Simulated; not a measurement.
Geometry optimisation, UKS PBE/def2-SVP.

The input (input.yaml):

```yaml
crystal:
  periodic: [false, false, false]
  atoms:
    - { symbol: Sn, position_ang: [0.0, 0.0, 0.0] }
    - { symbol: H, position_ang: [0.0, 0.0, 1.99] }
    - { symbol: O, position_ang: [1.8483, 0.0, -0.6527] }
    - { symbol: H, position_ang: [2.1646, -0.9521, -0.7693] }
    - { symbol: O, position_ang: [-0.9232, 1.5994, -0.6527] }
    - { symbol: H, position_ang: [-1.881, 1.3686, -0.8751] }
    - { symbol: C, position_ang: [-1.0126, -1.7544, -0.716] }
    - { symbol: H, position_ang: [-1.5123, -2.2661, 0.1329] }
    - { symbol: H, position_ang: [-1.7727, -1.4617, -1.4701] }
    - { symbol: H, position_ang: [-0.2768, -2.4431, -1.1811] }
    - { symbol: O, position_ang: [0.0, 0.0, 3.3] }
    - { symbol: H, position_ang: [-0.5144, -0.8011, 3.6371] }
magnetization:
  spin_polarized: true
  initial_magnetization: 1
basis:
  gaussian: { orbitals: def2-SVP }
hamiltonian:
  xc: pbe
relax:
  f_tol: 0.15
  max_steps: 25
  restrain:
    - { distance: [1, 10], at: 2.21, k: 30.0 }
    - { distance: [0, 1], at: 1.74, k: 30.0 }
output:
  orbitals: {}
```

Launched with:

```bash
$ dft run input.yaml --threads 4 --pin off --max-ram 5120MiB --backend cpu --events-out ev --progress --plain --runs-dir out
```

Task: Where does it end, and by what steps?

Result: It did not converge within its limit. The restraints hold the end off the free minimum; the threshold counts their pulls, which the force column leaves out. Restrained pairs: H2–O11 (1.31 → 2.22 Å), Sn1–H2 (1.99 → 1.76 Å). After 24 steps the energy has risen by 0.144 eV (the restraints' own energy left out); H6 moved furthest, 1.48 Å.

```tsv
step	energy less start (eV)	largest force component (eV/Å)	accepted
0	0.0000	3.142	yes
1	0.6001	1.467	yes
2	0.9159	1.561	yes
3	0.9314	0.576	yes
4	0.9010	0.556	yes
5	0.8935	0.402	yes
6	0.8704	0.411	yes
7	0.8467	0.380	yes
8	0.8007	0.392	yes
9	0.8560	2.151	no
10	0.7935	1.047	yes
11	0.7678	0.472	yes
12	0.7436	0.369	yes
13	0.7193	0.480	yes
14	0.6717	0.400	yes
15	0.6297	0.738	yes
16	0.5756	0.722	yes
17	0.5354	0.953	yes
18	0.4266	0.699	yes
19	0.2958	0.465	yes
20	0.2870	1.348	no
21	0.2519	0.575	yes
22	0.2163	0.667	yes
23	0.1546	0.490	yes
24	0.1444	1.448	yes
```

```xyz
12
Properties=species:S:1:pos:R:3
Sn -0.222 -0.116 0.335
H -0.454 1.068 1.621
O 1.559 0.099 -0.574
H 2.231 -0.461 -0.106
O -1.258 1.281 -0.805
H -0.539 1.764 -1.364
C -1.253 -1.912 -0.278
H -1.617 -2.495 0.587
H -2.086 -1.622 -0.943
H -0.507 -2.505 -0.840
O 0.527 -0.813 2.271
H -0.259 -0.999 2.837
```

Time of the run: 73 s on 4 threads of Arm Neoverse V2, on a shared host, peak memory 0.29 GiB.
